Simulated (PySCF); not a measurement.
AlAt: energy against distance

Set-up: Al def2-SVPD, At def2-SVPD with ECP60; scalar-relativistic core potentials (PySCF 2.14). Energies in eV from Al + At in their ground configurations at the same level. State: ¹Σ⁺ (singlet), closed shell.

Curves on a restricted Hartree–Fock reference rise too fast on stretching and do not dissociate correctly.

| R (Å) | TPSS | RHF | HSE06 | TPSSh |
| --- | --- | --- | --- | --- |
| 2.287 | -2.849 | -1.716 | -2.872 | -2.837 |
| 2.393 | -3.294 | -2.181 | -3.311 | -3.276 |
| 2.499 | -3.540 | -2.442 | -3.550 | -3.515 |
| 2.579 | -3.629 | -2.540 | -3.635 | -3.600 |
| 2.659 | -3.659 | -2.577 | -3.661 | -3.625 |
| 2.739 | -3.642 | -2.568 | -3.640 | -3.605 |
| 2.845 | -3.569 | -2.503 | -3.561 | -3.526 |
| 2.978 | -3.421 | -2.364 | -3.405 | -3.372 |
| 3.138 | -3.197 | -2.149 | -3.171 | -3.140 |
| 3.350 | -2.867 | -1.830 | -2.829 | -2.802 |

Question: Put a parabola through the three lowest points of the TPSS curve and estimate Re, k and ωe (reduced mass 23.91 u; 1 eV/Å² = 0.16022 mdyn/Å; ωe = 1302.8·√(k/μ) cm⁻¹).

Answer: Through R = 2.579, 2.659, 2.739 Å the second-order coefficient is 3.67 eV/Å², so Re ≈ 2.670 Å, k ≈ 1.18 mdyn/Å and ωe ≈ 289 cm⁻¹. A polynomial fit of higher order to the unrounded TPSS energies gives Re = 2.667 Å, k = 1.11 mdyn/Å, ωe = 281 cm⁻¹; anharmonicity and rounding make the difference.

The higher-order fit for each curve: TPSS: Re = 2.667 Å, ωe = 281 cm⁻¹, De = 3.66 eV; RHF: Re = 2.680 Å, ωe = 277 cm⁻¹, De = 2.58 eV; HSE06: Re = 2.659 Å, ωe = 285 cm⁻¹, De = 3.66 eV; TPSSh: Re = 2.660 Å, ωe = 284 cm⁻¹, De = 3.63 eV.

These are scalar-relativistic numbers at best; spin–orbit coupling would shift them, the dissociation energy most. Where the molecule has an RHF reference, its open-shell atoms are computed with UHF.
